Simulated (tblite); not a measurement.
C4H6SSi.
Cartesian coordinates in Å at the GFN2-xTB level; atoms count from 1:
```
atom  x, y, z in Å
C1     2.4941   -0.5312    0.2309
C2     1.3988   -0.3004   -0.1955
C3     0.0630   -0.0238   -0.6503
C4    -0.9670   -1.0634   -0.1744
S5    -2.3103   -0.0060    0.5098
Si6   -0.8186    1.4956    0.1317
H7     3.4616   -0.7370    0.5792
H8     0.0698    0.0315   -1.7427
H9    -1.3656   -1.6904   -0.9693
H10   -0.5821   -1.6962    0.6233
H11   -0.1946    2.0058    1.3432
H12   -1.2479    2.5148   -0.8148
```

Computed values, GFN2-xTB/tblite, gas phase, harmonic and unscaled. Errors from tens to a few hundred cm⁻¹ against measured bands are possible. Modes of hydrogen on silicon can be 10 to 20 % off. One conformer, not necessarily the lowest.

Harmonic wavenumbers (cm⁻¹): 54.2, 131.6, 194.4, 359.3, 379.0, 438.4, 468.8, 497.9, 521.5, 608.7, 626.7, 663.5, 697.1, 737.1, 757.6, 856.6, 987.2, 1063.5, 1088.7, 1133.4, 1206.2, 1259.9, 1458.9, 2280.6, 2321.1, 2334.3, 2930.1, 2999.4, 3008.6, 3398.4.

A = 4731, B = 1628, C = 1332 MHz; mass 113.996 u (most abundant isotopes); point group C1, symmetry number 1.

Q: What is the zero-point energy?

A: Half the sum of the wavenumbers: 17731 cm⁻¹ = 50.70 kcal/mol.

Q: Give the ideal-gas entropy at 298.15 K and 1 bar in the rigid-rotor, harmonic-oscillator model (classical rotation).

A: Translation 40.13, rotation 27.84, vibration 17.33: S = 85.3 cal/(mol K).

Q: And Cp and H(298.15 K) − H(0)?

A: Cp = 29.41 cal/(mol K), of which vibrations give 21.46 (their classical limit is 30 R = 59.6); H(298.15 K) − H(0) = 5.29 kcal/mol without the zero-point energy, 2.92 from vibrations.

Q: What must be added to the electronic energy to get the Gibbs energy at 298.15 K and 1 bar?

A: ZPE + [H(298.15 K) − H(0)] − T·S = 50.70 + 5.29 − 25.43 = 30.56 kcal/mol.

Q: Blend soft modes into free rotors: weight 1/[1 + (100 cm⁻¹/ν̃)⁴] for the oscillator and the rest for a rotor with moment μB/(μ + B), μ = h/(8π²ν), B = 10⁻⁴⁴ kg m². What vibrational entropy results?

A: 16.16 cal/(mol K) in place of 17.33, which changes −T·S at 298.15 K by +0.35 kcal/mol.

Q: Which modes carry the vibrational entropy at 298.15 K?

A: 54.2 cm⁻¹: 4.66; 131.6 cm⁻¹: 2.92; 194.4 cm⁻¹: 2.19; 359.3 cm⁻¹: 1.13; 379.0 cm⁻¹: 1.04; 438.4 cm⁻¹: 0.83 cal/(mol K); the other 24 give 4.57 together.

Q: How do the functions run with temperature in this model?

A: 
| T (K) | S (cal/(mol K)) | Cp (cal/(mol K)) | H − H(0) (kcal/mol) | G − H(0) (kcal/mol) | ln q(vib) |
| --- | --- | --- | --- | --- | --- |
| 150 | 69.6 | 17.2 | 1.81 | -8.64 | 1.51 |
| 250 | 80.5 | 25.7 | 3.96 | -16.15 | 3.01 |
| 400 | 94.9 | 35.8 | 8.63 | -29.33 | 5.51 |
| 600 | 111.1 | 44.2 | 16.70 | -49.98 | 8.92 |
| 900 | 130.6 | 51.8 | 31.21 | -86.37 | 13.66 |

q(vib) and H(0) count from the zero-point level.

Hindered rotation and anharmonicity are outside this model. Other conformers, if any are populated, would add a mixing term that is left out. The structure is chiral; the term R ln 2 for an equal mix with its mirror image is left out.

Timing: the GFN2-xTB harmonic vibrations run behind this (12 atoms in its input) took 0.59 s on one thread of Arm Neoverse N1. The host was shared with other jobs.
